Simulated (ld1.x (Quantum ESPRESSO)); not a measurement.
## tungsten (W): PAW pseudisation with PBE, scalar-relativistic reference atom.

Input for ld1.x (Quantum ESPRESSO) 7.5:

```
&input
   title='W', zed=74., rel=1, dft='PBE', iswitch=3,
   config='[Xe] 4f14 5d4 6s1 6p0',
   nld=3, rlderiv=3.00, eminld=-6.0, emaxld=5.0, deld=0.02
 /
 &inputp
   pseudotype=3, lpaw=.true., tm=.true., lloc=-2, rcloc=1.75,
   nlcc=.true., new_core_ps=.true., rcore=1.55,
   which_augfun='BESSEL', rmatch_augfun=1.40,
   file_pseudopw='W.UPF', file_wfcaegen='ae.wfc', file_wfcncgen='nc.wfc', file_beta='beta', file_chi='chi', file_wfcusgen='us.wfc'
 /
6
6S  1  0   1.00   0.00  2.20  2.75  0.0
6S  1  0   0.00   3.40  2.20  2.75  0.0
5P  2  1   6.00   0.00  1.60  1.75  0.0
6P  3  1   0.00   0.00  1.60  1.75  0.0
5D  3  2   4.00   0.00  1.50  2.00  0.0
5D  3  2   0.00  -0.25  1.50  2.00  0.0
 &test
   configts(1)='5p6 5d4 6s1 6p0'
 /
```

Command:

```bash
ld1.x < W.in > W.out
```

The program printed (shortened: banner, matrices, multipoles, cross overlaps and the repeated all-electron block are left out):

```
[... start of the log left out ...]
     s(4F/4F) =  1.000000  <r> =   0.6078  <r2> =    0.4645  r(max) =   0.4310
     s(5D/5D) =  1.000000  <r> =   1.9656  <r2> =    4.6186  r(max) =   1.4858
     s(6S/6S) =  1.000000  <r> =   2.9614  <r2> =    9.8980  r(max) =   2.5752
     s(6P/6P) =  1.000000  <r> =   3.9282  <r2> =   17.4943  r(max) =   3.3482

     ------------------------ End of All-electron run ------------------------

     --------------------- Generating PAW atomic setup --------------------

      Generating local potential from pseudized AE potential:
      Matching radius rcloc =   1.7500
      Enforcing V''(0)=0 (lloc=-2)

      Local pseudo, rcloc= 1.770 Estimated cut-off energy=    10.26 Ry

      Computing core charge for nlcc:

       r > 1.56 : true rho core
      Core charge pseudized with two Bessel functions
      Integrated core pseudo-charge :   6.64
      Wfc-us  6S rcutus= 2.776  Estimated cut-off energy=     5.96 Ry
      Wfc-us  6S rcutus= 2.776  Estimated cut-off energy=    14.19 Ry
      Wfc-us  5P rcutus= 1.770  Estimated cut-off energy=    26.78 Ry
      Wfc-us  6P rcutus= 1.770  Estimated cut-off energy=    47.58 Ry
      Wfc-us  5D rcutus= 2.006  Estimated cut-off energy=    28.44 Ry
      Wfc-us  5D rcutus= 2.006  Estimated cut-off energy=    30.67 Ry

     Required augmentation: BESSEL   radius:    1.400000
     Suggested rho cutoff for augmentation:  49.71 Ry

 %%%%%%%%%%%%%%%%%%%%%%%%%%%%%%%%%%%%%%%%%%%%%%%%%%%%%%%%%%%%%%%%%%%%%%%%%%%%%%
     Error in routine new_paw_hamiltonian (1):
     negative rho
 %%%%%%%%%%%%%%%%%%%%%%%%%%%%%%%%%%%%%%%%%%%%%%%%%%%%%%%%%%%%%%%%%%%%%%%%%%%%%%

     stopping ...
```

The run stopped because the spherical valence density built from the smooth waves and the augmentation charge turned negative at some radius.

The run took about 0.8 s on one core of a shared server CPU.
